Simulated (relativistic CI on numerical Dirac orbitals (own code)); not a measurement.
**Forbidden transitions in Ra³⁶⁺**

Computed by Dirac-Coulomb-Breit CI, separate exchange-only KLI orbitals for each configuration, a model potential for QED, unscaled Slater integrals (own radial code, finite nucleus).

CI space (outside the closed core [Ar] 3d10): 4s2.4p6.4d10.4f6, 4s2.4p6.4d9.4f7, 4s2.4p6.4d10.4f5.5s, 4s2.4p6.4d10.4f5.5p, 4s2.4p6.4d10.4f4.5s2, 4s2.4p5.4d10.4f7, 4s2.4p6.4d10.4f4.5s.5p, 4s2.4p6.4d10.4f5.6p, 4p6.4d10.4f8. Levels of other configurations are missing.

```
λ vac (Å)                       Lower                       Upper  Type   A (s⁻¹)        gf  Branching (%)
   662.52   4s2.4p6.4d10.4f6 7F_2 [3]  4s2.4p6.4d10.4f6 5G_3 [34]    M1  4.16e+03  1.92e-06           19.5
   783.56   4s2.4p6.4d10.4f6 5G_6 [5]  4s2.4p6.4d10.4f6 5K_5 [35]    M1  8.07e+02  8.17e-07            7.6
   785.55   4s2.4p6.4d10.4f6 7F_3 [4]  4s2.4p6.4d10.4f6 3G_4 [32]    M1  2.87e+03  2.39e-06           25.3
   803.43   4s2.4p6.4d10.4f6 7F_2 [3]  4s2.4p6.4d10.4f6 5G_2 [23]    M1  4.53e+03  2.19e-06           29.1
   850.47   4s2.4p6.4d10.4f6 7F_4 [6]  4s2.4p6.4d10.4f6 5K_5 [35]    M1  1.11e+03  1.32e-06           10.4
   868.23   4s2.4p6.4d10.4f6 7F_0 [7]  4s2.4p6.4d10.4f6 5F_1 [36]    M1  1.54e+04  5.24e-06           43.4
   872.03   4s2.4p6.4d10.4f6 7F_3 [4]  4s2.4p6.4d10.4f6 5G_3 [26]    M1  2.61e+03  2.08e-06           14.9
   872.48   4s2.4p6.4d10.4f6 5G_6 [5]  4s2.4p6.4d10.4f6 5I_7 [29]    M1  7.62e+02  1.30e-06           26.6
   882.98   4s2.4p6.4d10.4f6 7F_4 [6]  4s2.4p6.4d10.4f6 3G_4 [32]    M1  2.21e+03  2.32e-06           19.5
   938.16   4s2.4p6.4d10.4f6 7F_5 [8]  4s2.4p6.4d10.4f6 3G_4 [32]    M1  3.68e+03  4.37e-06           32.4
   942.54   4s2.4p6.4d10.4f6 5D_1 [2]  4s2.4p6.4d10.4f6 3F_2 [10]    M1  1.26e+04  8.37e-06           83.0
   962.44   4s2.4p6.4d10.4f6 7F_3 [4]  4s2.4p6.4d10.4f6 5G_2 [23]    M1  8.09e+03  5.62e-06           51.9
   970.66   4s2.4p6.4d10.4f6 7F_4 [6]  4s2.4p6.4d10.4f6 5I_5 [27]    M1  2.61e+03  4.05e-06           58.7
   993.76   4s2.4p6.4d10.4f6 7F_4 [6]  4s2.4p6.4d10.4f6 5G_3 [26]    M1  1.41e+04  1.46e-05           80.5
   1026.3   4s2.4p6.4d10.4f6 7F_5 [8]  4s2.4p6.4d10.4f6 5K_6 [28]    M1  4.50e+03  9.24e-06           56.4
   1116.5   4s2.4p6.4d10.4f6 5G_6 [5]  4s2.4p6.4d10.4f6 3H_5 [18]    M1  6.36e+03  1.31e-05           97.2
   1124.0   4s2.4p6.4d10.4f6 7F_6 [9]  4s2.4p6.4d10.4f6 5K_7 [37]    M1  7.85e+02  2.23e-06           41.1
   1208.8  4s2.4p6.4d10.4f6 3F_2 [10]  4s2.4p6.4d10.4f6 5F_1 [36]    M1  1.25e+04  8.25e-06           35.2
   1210.3   4s2.4p6.4d10.4f6 7F_2 [3]  4s2.4p6.4d10.4f6 3G_3 [12]    M1  6.39e+03  9.82e-06           66.0
   1211.8   4s2.4p6.4d10.4f6 7F_3 [4]  4s2.4p6.4d10.4f6 5D_2 [16]    M1  6.91e+03  7.61e-06           78.9
   1282.5  4s2.4p6.4d10.4f6 3F_2 [10]  4s2.4p6.4d10.4f6 5G_3 [34]    M1  1.13e+04  1.94e-05           52.7
   1297.9   4s2.4p6.4d10.4f6 7F_5 [8]  4s2.4p6.4d10.4f6 5H_4 [21]    M1  1.59e+03  3.60e-06           61.5
   1298.6   4s2.4p6.4d10.4f6 7F_2 [3]  4s2.4p6.4d10.4f6 7F_1 [11]    M1  1.50e+04  1.14e-05           87.5
   1357.9   4s2.4p6.4d10.4f6 5D_1 [2]   4s2.4p6.4d10.4f6 7F_0 [7]    M1  2.71e+04  7.48e-06          100.0
   1366.0   4s2.4p6.4d10.4f6 7F_3 [4]  4s2.4p6.4d10.4f6 7F_4 [13]    M1  3.13e+03  7.89e-06           42.4
   1370.4   4s2.4p6.4d10.4f6 7F_2 [3]  4s2.4p6.4d10.4f6 3F_2 [10]    M1  2.54e+03  3.58e-06           16.8
   1410.8   4s2.4p6.4d10.4f6 5G_6 [5]  4s2.4p6.4d10.4f6 7F_5 [15]    M1  8.48e+02  2.78e-06           10.9
   1422.5   4s2.4p6.4d10.4f6 5G_6 [5]  4s2.4p6.4d10.4f6 5L_7 [14]    M1  5.22e+03  2.38e-05           94.2
   1426.3   4s2.4p6.4d10.4f6 7F_6 [9]  4s2.4p6.4d10.4f6 5K_6 [28]    M1  2.24e+03  8.87e-06           28.0
   1463.8  4s2.4p6.4d10.4f6 3G_3 [12]  4s2.4p6.4d10.4f6 5G_3 [34]    M1  4.63e+03  1.04e-05           21.7
   1526.4  4s2.4p6.4d10.4f6 7F_1 [11]  4s2.4p6.4d10.4f6 5D_0 [30]    M1  1.52e+04  5.32e-06           84.6
   1611.3   4s2.4p6.4d10.4f6 7F_3 [4]  4s2.4p6.4d10.4f6 3G_3 [12]    M1  3.18e+03  8.68e-06           32.9
   1643.6   4s2.4p6.4d10.4f6 7F_4 [6]  4s2.4p6.4d10.4f6 7F_5 [15]    M1  1.62e+03  7.20e-06           20.8
   1690.3   4s2.4p6.4d10.4f6 7F_4 [6]  4s2.4p6.4d10.4f6 7F_4 [13]    M1  4.13e+03  1.59e-05           56.0
   1711.7  4s2.4p6.4d10.4f6 7F_4 [13]  4s2.4p6.4d10.4f6 5K_5 [35]    M1  1.31e+03  6.35e-06           12.3
   1762.4  4s2.4p6.4d10.4f6 7F_5 [15]  4s2.4p6.4d10.4f6 5K_5 [35]    M1  6.53e+03  3.35e-05           61.2
   1845.7   4s2.4p6.4d10.4f6 7F_5 [8]  4s2.4p6.4d10.4f6 7F_5 [15]    M1  5.18e+03  2.91e-05           66.6
   1941.9  4s2.4p6.4d10.4f6 3F_2 [10]  4s2.4p6.4d10.4f6 5G_2 [23]    M1  2.61e+03  7.38e-06           16.8
   1957.0  4s2.4p6.4d10.4f6 3G_3 [12]  4s2.4p6.4d10.4f6 5H_4 [25]    M1  1.93e+03  9.97e-06           65.2
   1975.4   4s2.4p6.4d10.4f6 7F_6 [9]  4s2.4p6.4d10.4f6 5L_6 [22]    M1  5.50e+03  4.18e-05           92.7
   2003.5   4s2.4p6.4d10.4f6 5D_0 [1]   4s2.4p6.4d10.4f6 5D_1 [2]    M1  5.92e+03  1.07e-05          100.0
   2256.5  4s2.4p6.4d10.4f6 5L_7 [14]  4s2.4p6.4d10.4f6 5I_7 [29]    M1  1.15e+03  1.32e-05           40.2
   2271.2   4s2.4p6.4d10.4f6 5G_6 [5]   4s2.4p6.4d10.4f6 7F_6 [9]    M1  4.69e+03  4.72e-05           95.8
   2279.8  4s2.4p6.4d10.4f6 7F_4 [13]  4s2.4p6.4d10.4f6 5I_5 [27]    M1  1.61e+03  1.38e-05           36.4
   3018.7   4s2.4p6.4d10.4f6 5D_1 [2]   4s2.4p6.4d10.4f6 7F_2 [3]    M1  2.39e+03  1.63e-05          100.0
```

Terms are leading LS components. Brackets give the number of a level in order of energy, since labels repeat. The list gives strong lines, with weight on those to low levels, among the lowest 400 of 9685 levels, so that lines to higher ones, which can be the strongest, are missing. Levels whose partners in the same complex of configurations lie outside the list can be far off, and so can their lines. Rates are taken at the computed energies, electric ones in the length gauge.

At this charge energies of transitions that change n are usually good to better than 1 %, and those within a shell (Δn = 0) to a few per cent. Terms inside the open d or f shell come out 10 to 20 % too wide with unscaled integrals.

LS names give the leading component of a level, which can be under half, so a name can repeat, a term be missing and a line seem to break the LS rules.

Cost: the run behind this took 11 s of wall time on one thread (processor not recorded).
